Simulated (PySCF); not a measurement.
## Electron correlation in Gd²⁺ (gadolinium, charge +2)

[Xe] 4f8, high-spin 7F determinant (an excited configuration). All numbers are calculated (PySCF 2.14, scalar relativity by spin-free X2C-1e, in cc-pVDZ-X2C). Frozen: [Kr] 4d10; 16 electrons correlated.

```tsv
level	correlation energy (mhartree)
CCSD	-471.72
(T)	-15.35
CCSD(T)	-487.07
```

Diagnostics: T1 = 0.013, D1 = 0.0359, largest double amplitude 0.028.

Spin-orbit coupling, absent here, splits the open shell strongly.

Cost of the coupled-cluster step: roughly 40 core-seconds, for 16 correlated electrons.
